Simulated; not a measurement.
A nudged elastic band was laid between two geometries of Cl3H4NOZr (10 atoms, charge 0, multiplicity 1).

Method: RKS PBE-D4/def2-SVP.

```
movable images  : 5
climbing image  : yes
spring          : 5.0 eV/Å²
optimiser       : quadratic models (default)
start path      : through a guess of the saddle point
force threshold : 0.05 eV/Å
iteration limit : 60
end points      : relaxed
```

First end point:

```xyz
10
Properties=species:S:1:pos:R:3
Zr -0.069 -0.117 0.315
N -0.071 0.366 2.265
H -0.483 1.214 2.671
H 0.343 -0.212 3.005
Cl 2.082 0.012 -0.762
Cl -1.215 1.771 -0.509
Cl -1.512 -1.955 -0.273
O 1.092 -2.014 1.238
H 1.942 -2.040 0.750
H 0.578 -2.792 0.931
```

Last end point:

```xyz
10
Properties=species:S:1:pos:R:3
Zr 0.063 -0.634 0.015
N 0.578 0.126 2.281
H -0.274 0.360 2.810
H 1.189 0.954 2.299
Cl 2.117 0.502 -0.443
Cl -1.932 0.617 0.435
Cl -0.434 -1.472 -2.153
O 0.213 -2.335 0.932
H 0.104 -3.263 0.661
H 1.063 -0.624 2.795
```

Problem. What changes between the two ends?

Solution. Bonds broken: O8–H10. Bonds formed: N2–H10.

Problem. Give the energies along the band, and the barrier.

Solution. The run converged. The highest image is number 2 of 0 to 6, 0.297 eV above the first end and 1.202 eV above the last; the last end lies 0.906 eV below the first. A vibrational analysis at the climbing image gives one clearly imaginary mode, 488i cm⁻¹: a first-order saddle point. The orbitals stay closed-shell, which can raise the energy where a bond breaks towards radicals; this wasn't checked here.

| image | path coordinate (Å) | energy (eV) | O8–H10 (Å) | N2–H10 (Å) |
| --- | --- | --- | --- | --- |
| 0 | 0.00 | 0.000 | 0.98 | 3.49 |
| 1 | 1.71 | 0.141 | 0.98 | 2.56 |
| 2 | 3.40 | 0.297 | 1.11 | 1.46 |
| 3 | 4.24 | -0.499 | 1.83 | 1.04 |
| 4 | 5.08 | -0.715 | 2.20 | 1.03 |
| 5 | 5.92 | -0.844 | 2.43 | 1.03 |
| 6 | 6.76 | -0.906 | 2.67 | 1.03 |

Problem. What is the geometry of the highest image?

Solution. 
```xyz
10
Properties=species:S:1:pos:R:3
Zr 0.161 -0.251 0.068
N 0.219 -0.061 2.234
H -0.689 0.046 2.708
H 0.847 0.647 2.640
Cl 2.135 0.413 -1.021
Cl -1.256 1.636 -0.153
Cl -1.223 -1.824 -1.048
O 1.039 -2.022 1.125
H 0.720 -2.942 1.079
H 0.733 -1.411 2.000
```

Problem. What are the harmonic wavenumbers there?

Solution. 488i, 48, 83, 111, 115, 127, 145, 209, 345, 347, 362, 388, 409, 563, 564, 609, 671, 886, 1344, 1472, 1955, 3414, 3501, 3745 cm⁻¹.

Time of the run: 4 min on 4 threads of Arm Neoverse V1 (shared host), peak memory 0.21 GiB.
